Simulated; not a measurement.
**One elementary step**

Start structure (CH₉FOSi, closed shell), relaxed at PBE0-D4/def2-TZVP:

```csv
atom,x (Å),y (Å),z (Å)
Si1,-0.4394,-1.1387,-0.4691
H2,-0.2127,-1.1965,1.0153
H3,-1.6107,-0.2599,-0.7111
H4,-0.8090,-2.5288,-0.8497
C5,1.1047,-0.5629,-1.3309
H6,-0.1912,1.8953,1.4157
O7,0.1226,2.0627,0.5195
H8,-0.7531,-0.1415,2.0962
F9,-0.9308,0.5488,2.7002
H10,1.3546,0.4418,-0.9864
H11,1.9406,-1.2331,-1.1199
H12,0.9519,-0.5399,-2.4124
H13,-0.5274,2.6530,0.1328
```

The step: CH₆Si ([CH3][SiH3]) + H₂O + HF → CH₆OSi ([CH3][SiH2][OH]) + HF + H₂; bonds formed: Si1–O7, H2–H8, H6–F9; bonds broken: Si1–H2, H6–O7, H8–F9. Computed with an electronic-structure code (basis: def2-TZVPP and def2-QZVPP); correlated methods freeze the cores. Extrapolation: Hartree–Fock as exp(−7.88 √X), correlation as X^−2.97. Energies below are by CCSD(T) at an estimated basis limit (MP2 extrapolated from triple and quadruple zeta, plus CCSD(T) − MP2 in triple zeta).

Task: What are the electronic barrier and the energy of the step, from the start structure to the end structure? (An estimate is asked for; the value comes from the calculation.)

Result: The calculation gives: Barrier 30.95 kcal/mol; step energy -19.39 kcal/mol (downhill); reverse barrier, their difference, 50.34 kcal/mol. Barrier and step energy count from the start structure, the reverse barrier from the end structure.

The saddle point: One imaginary mode of 780i cm⁻¹.
```json
{"pair": "Si1–O7", "start (Å)": "3.40", "saddle (Å)": "1.84", "end (Å)": "1.67"}
{"pair": "H2–H8", "start (Å)": "1.60", "saddle (Å)": "1.03", "end (Å)": "0.75"}
{"pair": "H6–F9", "start (Å)": "2.00", "saddle (Å)": "1.36", "end (Å)": "0.94"}
{"pair": "Si1–H2", "start (Å)": "1.50", "saddle (Å)": "1.74", "end (Å)": "3.77"}
{"pair": "H6–O7", "start (Å)": "0.96", "saddle (Å)": "1.05", "end (Å)": "1.65"}
{"pair": "H8–F9", "start (Å)": "0.93", "saddle (Å)": "1.12", "end (Å)": "2.57"}
```

Zero-point energy (harmonic, PBE0-D4): ZPE is 60.75 kcal/mol at the start and 60.01 kcal/mol at the saddle, so the barrier goes from 30.95 to 30.22 kcal/mol.

No T1 diagnostic of these runs exceeds 0.012.

Labels in which every atom is bracketed show which atoms are joined, not bond orders.

For scale, one of the runs: CCSD(T)/def2-TZVPP, 261 basis functions, launched by `dft run in.yaml --threads 8 --pin off --events-out ev --progress --plain --max-ram 19148MiB`. The run took 100 s on 8 CPU threads of an Arm Neoverse V1 (shared host), with 6.4 GiB of host memory at its peak.
